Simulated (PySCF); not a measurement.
# ²⁹Si chemical shifts

Theory: GFN2-xTB geometry, NMR shieldings at PBE0/pcSseg-1/GIAO, in PySCF 2.14.0 with density-fitted response routines (a single conformation, one averaged value for each set of equivalent atoms, non-relativistic, gas phase).

Shieldings were converted by a linear fit to measured shifts: ²⁹Si: δ = 279.94 − 0.822σ (rms 8.9 ppm, 72 shifts, 25.8 ppm with the 6 outliers that the fit left out vs TMS, solution or neat liquid). Occasional misses reach two or three times the rms, and more in compound classes unlike the fitted ones.

**Question.** Give the ²⁹Si shifts of `CC#C[Si@@H]1C[Si@H](F)CS1`, `C[C@]([SiH3])(Cl)CC#N`, `N#CC[C@@H]([SiH3])CCl`, `C[C@H](N[SiH3])C(F)F`, `C=C([SiH3])[Si@H](Cl)[SiH2][SiH3]`, `CC[C@](C)(CO)O[SiH3]`, `C[SiH2][C@H](F)C#C[SiH2]O`.

**Answer.** 
| compound | environment | δ (ppm) |
| --- | --- | --- |
| [CH3:1][C:2]#[C:3][Si@@H:4]1[CH2:5][Si@H:6]([F:7])[CH2:8][S:9]1 | Si6: silicon bonded to 2 C, F, H, in a 5-membered ring | 18.0 |
| [CH3:1][C:2]#[C:3][Si@@H:4]1[CH2:5][Si@H:6]([F:7])[CH2:8][S:9]1 | Si4: silicon bonded to 2 C, S, H, in a 5-membered ring | -24.2 |
| C[C@]([SiH3])(Cl)CC#N | silicon bonded to C, 3 H | -48.4 |
| N#CC[C@@H]([SiH3])CCl | silicon bonded to C, 3 H | -63.3 |
| C[C@H](N[SiH3])C(F)F | silicon bonded to N, 3 H | -52.3 |
| [CH2:1]=[C:2]([SiH3:3])[Si@H:4]([Cl:5])[SiH2:6][SiH3:7] | Si4: silicon bonded to C, Cl, Si, H | -5.1 |
| [CH2:1]=[C:2]([SiH3:3])[Si@H:4]([Cl:5])[SiH2:6][SiH3:7] | Si3: silicon bonded to C, 3 H | -60.8 |
| [CH2:1]=[C:2]([SiH3:3])[Si@H:4]([Cl:5])[SiH2:6][SiH3:7] | Si7: silicon bonded to Si, 3 H | -105.4 |
| [CH2:1]=[C:2]([SiH3:3])[Si@H:4]([Cl:5])[SiH2:6][SiH3:7] | Si6: silicon bonded to 2 Si, 2 H | -113.9 |
| CC[C@](C)(CO)O[SiH3] | silicon bonded to O, 3 H | -48.5 |
| [CH3:1][SiH2:2][C@H:3]([F:4])[C:5]#[C:6][SiH2:7][OH:8] | Si2: silicon bonded to 2 C, 2 H | -38.3 |
| [CH3:1][SiH2:2][C@H:3]([F:4])[C:5]#[C:6][SiH2:7][OH:8] | Si7: silicon bonded to C, O, 2 H | -48.6 |

Cost: 7 timed runs behind this (PBE0/pcSseg-1 NMR shielding; inputs of 15 to 22 atoms) needed 27 to 99 s of wall time each (median 46 s), on one thread of various Arm Neoverse processors. The hosts were shared with other jobs.
